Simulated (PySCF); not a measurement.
C₂H₅N₃Si.
SMILES with atom numbers: `[SiH3:1][n:2]1[cH:3][n:4][n:5][cH:6]1` (hydrogens: H7, H8, H9 on Si1; H10 on C3; H11 on C6)

Structure used (PBE0-D3(BJ)/def2-SVP), in Å, numbered top down from 1:
```xyz
11
C2H5N3Si angstrom
Si    -1.6122    0.2500    0.1675
N      0.1438   -0.0144    0.0081
C      1.0887    0.8107   -0.5530
N      2.2664    0.2562   -0.5414
N      2.1340   -0.9717    0.0329
C      0.8806   -1.1226    0.3510
H     -1.8102    1.7148    0.3274
H     -2.3163   -0.2448   -1.0468
H     -2.0507   -0.5041    1.3714
H      0.8614    1.8025   -0.9432
H      0.4520   -2.0002    0.8345
```

Jobs on this species (11 atoms, 52 electrons) with PySCF (density fitting). Hardware of each: one thread, Intel Xeon 6975P-C (x86_64), shared host. Other jobs ran on the host; a repeat could differ by tens of per cent or more. Peak memory is the resident size of the whole Python process, interpreter and libraries included.

```csv
level and settings,work,basis functions,SCF cycles,wall time,peak memory
"delta-SCF UKS SCAN, pcX-2 on the ionised atom, pcseg-1 elsewhere, spin-free X2C","ΔSCF core ionisation, 5 holes",155,?,?,?
"delta-SCF UKS SCAN, pcX-1 on the ionised atom, pcseg-1 elsewhere, spin-free X2C","ΔSCF core ionisation, 5 holes",135,?,?,?
"PBE0-D3(BJ)/def2-SVP, grid level 1",geometry optimisation from a GFN2-xTB start shaken at random,113,72,31 s,0.48 GiB
"delta-SCF UKS SCAN, pcX-2 on the ionised atom, pcseg-1 elsewhere, non-relativistic","ΔSCF core ionisation, 5 holes",155,86,17 s,0.50 GiB
"delta-SCF UKS PBE, pcX-2 on the ionised atom, pcseg-1 elsewhere, spin-free X2C","ΔSCF core ionisation, 5 holes",155,83,12 s,0.48 GiB
"delta-SCF UKS HF, pcX-2 on the ionised atom, pcseg-1 elsewhere, spin-free X2C","ΔSCF core ionisation, 5 holes",155,83,14 s,0.50 GiB
"delta-SCF UKS SCAN, def2-TZVP on the ionised atom, pcseg-1 elsewhere, spin-free X2C","ΔSCF core ionisation, 5 holes",132,84,17 s,0.50 GiB
"delta-SCF UKS PBE0, pcX-2 on the ionised atom, pcseg-1 elsewhere, spin-free X2C","ΔSCF core ionisation, 5 holes",155,76,22 s,0.57 GiB
"delta-SCF UKS B3LYP, pcX-2 on the ionised atom, pcseg-1 elsewhere, spin-free X2C","ΔSCF core ionisation, 5 holes",155,77,23 s,0.57 GiB
```

**Question.** Fill in the missing figures.

**Answer.** 
- delta-SCF UKS SCAN, pcX-2 on the ionised atom, pcseg-1 elsewhere, spin-free X2C; ΔSCF core ionisation, 5 holes: 18 s, 0.51 GiB, 86 SCF cycles
- delta-SCF UKS SCAN, pcX-1 on the ionised atom, pcseg-1 elsewhere, spin-free X2C; ΔSCF core ionisation, 5 holes: 15 s, 0.50 GiB, 85 SCF cycles

**Question.** What do all jobs in the table cost together?

**Answer.** About 2.8 min; the longest takes about 18 % of that, and about 2.6 times as long as the shortest.
